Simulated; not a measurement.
The copernicium ion Cn110+, configuration [He] (not the ground configuration).

All-electron calculation, Dirac Kohn-Sham, PBE, spin-unpolarised, spherical densities, finite nucleus; Fermi nuclear charge, rms radius 6.07 fm (estimated from 0.836 A^(1/3) + 0.57 fm). Program: a radial shooting solver on a logarithmic mesh with Libxc functionals.

Energy parts (eV):
part                       energy
total                  -427028.34
kinetic                 706408.90
electron-nucleus      -1136086.43
Hartree                   5471.35
exchange-correlation     -2822.16

Orbitals (lengths in bohr, moments of r in powers of bohr; r(max) is where P^2 peaks):
[
 {"orbital": "1s1/2", "occ.": "2", "eigenvalue (eV)": "-211149.2", "<r>": "0.009770", "r(max)": "0.005261", "<1/r>": "186.7"},
 {"orbital": "2s1/2", "occ.": "0", "eigenvalue (eV)": "-55385.39", "<r>": "0.03875", "r(max)": "0.03376", "<1/r>": "52.19"},
 {"orbital": "2p1/2", "occ.": "0", "eigenvalue (eV)": "-55316.91", "<r>": "0.02971", "r(max)": "0.02167", "<1/r>": "53.02"},
 {"orbital": "2p3/2", "occ.": "0", "eigenvalue (eV)": "-43233.32", "<r>": "0.04212", "r(max)": "0.03306", "<1/r>": "30.24"}
]

The highest occupied level is 1s1/2 at -211149 eV. Summed over all electrons, <r^2> = 0.0002787 bohr^2, which gives a Langevin (diamagnetic) susceptibility term of -0.000221 x 10^-6 cm^3/mol.

Run time: the run behind this took 0.02 s (wall time) on one thread (processor not recorded).
